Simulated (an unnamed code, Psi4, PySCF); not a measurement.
Pair of molecules: SiH4 (SMILES [SiH4]) (first 5 atoms) with C3H4 (SMILES C=C=C); geometry from B3LYP-D3(BJ)/def2-TZVP.
(charge 0, multiplicity 1):
```xyz
12

Si    -0.114     0.346     0.252
H      1.228     0.621     0.809
H     -0.015     0.247    -1.224
H     -1.040     1.446     0.601
H     -0.627    -0.933     0.787
C     -0.424     0.950     3.818
C      0.081    -0.248     3.833
C      0.586    -1.445     3.835
H      0.203     1.823     3.676
H     -1.487     1.115     3.947
H      0.678    -2.014     2.917
H      0.931    -1.911     4.751
```

Counterpoise-corrected where a basis set is named; no monomer relaxation.

Correlated levels freeze the cores. CBS: X⁻³ extrapolation of the correlation energy, Hartree–Fock from the larger set.

The values were computed with the unnamed code; Psi4 for SAPT; PySCF for the dispersion terms.

```tsv
level	interaction energy (kJ/mol)
PBE-D3(BJ)/def2-TZVPPD	-8.4
revPBE/def2-TZVPPD	5.1
revPBE-D3(BJ)/def2-TZVPPD	-8.4
r2SCAN-D4/def2-TZVPPD	-7.2
wB97X-V/def2-TZVPPD	-7.1
B2PLYP-D4/def2-TZVPPD	(withheld)
CCSD/aug-cc-pV(D+d)Z	-4.1
MP2/CBS(aug-cc-pV(D+d)Z, aug-cc-pV(T+d)Z) + ΔCCSD(T)/aug-cc-pV(D+d)Z	-7.5
SAPT0/jun-cc-pV(D+d)Z	-4.1
```

Q: What belongs in the gaps?

A: 
- B2PLYP-D4/def2-TZVPPD, interaction energy (kJ/mol): -6.2
